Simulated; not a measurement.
The same ligand exchange along the group Mg, Zn, Cd.

Isolated molecules relaxed with PBE0-D4/def2-TZVP; ΔE leaves out vibrations. CBS: MP2 limit from def2 TZ/QZ plus the TZ coupled-cluster correction, frozen cores. This one scheme is used for every species. Functionals use def2-TZVPP. B3LYP here is the variant with VWN-RPA as its local correlation; programs differ in this. def2 core potentials past Kr. For Cd, Mg outer-core shells are correlated without core-valence functions, which leaves a few kJ/mol of doubt a bond. Scalar relativity is left out up to krypton. One conformer a species, not always the lowest.

| reaction | CCSD/CBS(def2) (kJ/mol) | PBE-D4 (kJ/mol) | B3LYP-D4 (kJ/mol) | CCSD(T)/CBS(def2) (kJ/mol) |
| --- | --- | --- | --- | --- |
| `C[S][Mg][OH]` + H–F → `C[S][Mg][F]` + H₂O | -58 | -64 | -63 | -58 |
| `C[S][Zn][OH]` + H–F → `C[S][Zn][F]` + H₂O | -36 | -33 | -36 | -34 |
| `C[S][Cd][OH]` + H–F → `C[S][Cd][F]` + H₂O | -35 | -34 | -38 | -32 |

Largest T1 diagnostic: 0.015, for `C[S][Zn][OH]`.

Wall times of runs on species here: CCSD(T)/def2-TZVPP single point (6 runs), 0.25 s to 2.8 min each. They ran on 2 to 4 threads of Arm Neoverse V2 (where recorded). Some shared hosts; development build.
